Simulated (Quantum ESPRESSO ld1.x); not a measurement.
Results of a calculation; reference values are marked as such.
Md4+, configuration [Rn] 5f11 (the NIST ground configuration).

Code: ld1.x of Quantum ESPRESSO 7.5. Model: Dirac Kohn-Sham, relativistic LDA (MacDonald-Vosko exchange, VWN5 correlation), spin-unpolarised, spherical densities, point nucleus; open shells fill j = l - 1/2 first.

Energy parts (hartree):
total: -35739.91
kinetic: 46466.33
electron-nucleus: -94737.50
Hartree: 12986.25
exchange-correlation: -455.00

Orbitals (lengths in bohr, moments of r in powers of bohr; <r^-3> diverges for s and p1/2; r(max) is where P^2 peaks; r(90%) holds 90 % of the orbital's charge):
1s1/2: occ. 2; eigenvalue (hartree) -5330.8740; r(90%) 0.0222; r(max) 0.006788; <r^4> 1.185e-07
2s1/2: occ. 2; eigenvalue (hartree) -1034.8761; r(90%) 0.0779; r(max) 0.04196; <r^4> 0.00001527
2p1/2: occ. 2; eigenvalue (hartree) -1000.1805; r(90%) 0.0669; r(max) 0.02909; <r^4> 8.493e-06
2p3/2: occ. 4; eigenvalue (hartree) -777.4185; r(90%) 0.0822; <r^-3> 49280; r(max) 0.03924; <r^4> 0.00001904
3s1/2: occ. 2; eigenvalue (hartree) -270.2098; r(90%) 0.189; r(max) 0.1191; <r^4> 0.0005420
3p1/2: occ. 2; eigenvalue (hartree) -254.6232; r(90%) 0.181; r(max) 0.1097; <r^4> 0.0004522
3p3/2: occ. 4; eigenvalue (hartree) -201.9556; r(90%) 0.210; <r^-3> 12750; r(max) 0.1296; <r^4> 0.0008117
3d3/2: occ. 4; eigenvalue (hartree) -178.5805; r(90%) 0.186; <r^-3> 2299; r(max) 0.09874; <r^4> 0.0004995
3d5/2: occ. 6; eigenvalue (hartree) -168.4898; r(90%) 0.194; <r^-3> 1668; r(max) 0.1039; <r^4> 0.0005863
4s1/2: occ. 2; eigenvalue (hartree) -73.6730; r(90%) 0.394; r(max) 0.2639; <r^4> 0.01051
4p1/2: occ. 2; eigenvalue (hartree) -66.4907; r(90%) 0.395; r(max) 0.2591; <r^4> 0.01046
4p3/2: occ. 4; eigenvalue (hartree) -52.1043; r(90%) 0.449; <r^-3> 3544; r(max) 0.2967; <r^4> 0.01756
4d3/2: occ. 4; eigenvalue (hartree) -41.0768; r(90%) 0.450; <r^-3> 612.3; r(max) 0.2829; <r^4> 0.01738
4d5/2: occ. 6; eigenvalue (hartree) -38.5268; r(90%) 0.465; <r^-3> 430.6; r(max) 0.2932; <r^4> 0.01990
4f5/2: occ. 6; eigenvalue (hartree) -23.9160; r(90%) 0.456; <r^-3> 112.6; r(max) 0.2436; <r^4> 0.01819
4f7/2: occ. 8; eigenvalue (hartree) -23.1999; r(90%) 0.463; <r^-3> 104.0; r(max) 0.2481; <r^4> 0.01939
5s1/2: occ. 2; eigenvalue (hartree) -18.3673; r(90%) 0.785; r(max) 0.5349; <r^4> 0.1682
5p1/2: occ. 2; eigenvalue (hartree) -15.3894; r(90%) 0.814; r(max) 0.5455; <r^4> 0.1935
5p3/2: occ. 4; eigenvalue (hartree) -11.5964; r(90%) 0.930; <r^-3> 928.3; r(max) 0.6200; <r^4> 0.3296
5d3/2: occ. 4; eigenvalue (hartree) -7.3105; r(90%) 1.03; <r^-3> 138.5; r(max) 0.6537; <r^4> 0.4953
5d5/2: occ. 6; eigenvalue (hartree) -6.7464; r(90%) 1.07; <r^-3> 95.39; r(max) 0.6768; <r^4> 0.5773
5f5/2: occ. 6; eigenvalue (hartree) -1.9839; r(90%) 1.54; <r^-3> 14.51; r(max) 0.7881; <r^4> 2.547
5f7/2: occ. 5; eigenvalue (hartree) -1.8959; r(90%) 1.59; <r^-3> 13.03; r(max) 0.8041; <r^4> 2.859
6s1/2: occ. 2; eigenvalue (hartree) -3.9422; r(90%) 1.71; r(max) 1.111; <r^4> 3.732
6p1/2: occ. 2; eigenvalue (hartree) -3.0214; r(90%) 1.89; r(max) 1.195; <r^4> 5.589
6p3/2: occ. 4; eigenvalue (hartree) -2.3727; r(90%) 2.22; <r^-3> 150.9; r(max) 1.395; <r^4> 10.53

The highest occupied level is 5f7/2 at -51.589 eV. For comparison, the ionisation energy in NIST's Atomic Spectra Database is 54 eV (theoretical). In exact Kohn-Sham theory the highest level is minus the ionisation energy, but local and semilocal functionals leave it too shallow, through self-interaction and a potential that decays too fast; potentials with the right tail come closer. Summed over all electrons, <r^2> = 44.16 bohr^2, which gives a Langevin (diamagnetic) susceptibility term of -35 x 10^-6 cm^3/mol.

Beside tabulated values, note that spin-unpolarised runs miss the spin-polarisation part of the exchange energy of open shells.

Run time: the calculation behind this needed 0.95 s on one thread of Intel Xeon at 2.6 GHz. The host was shared with other jobs.
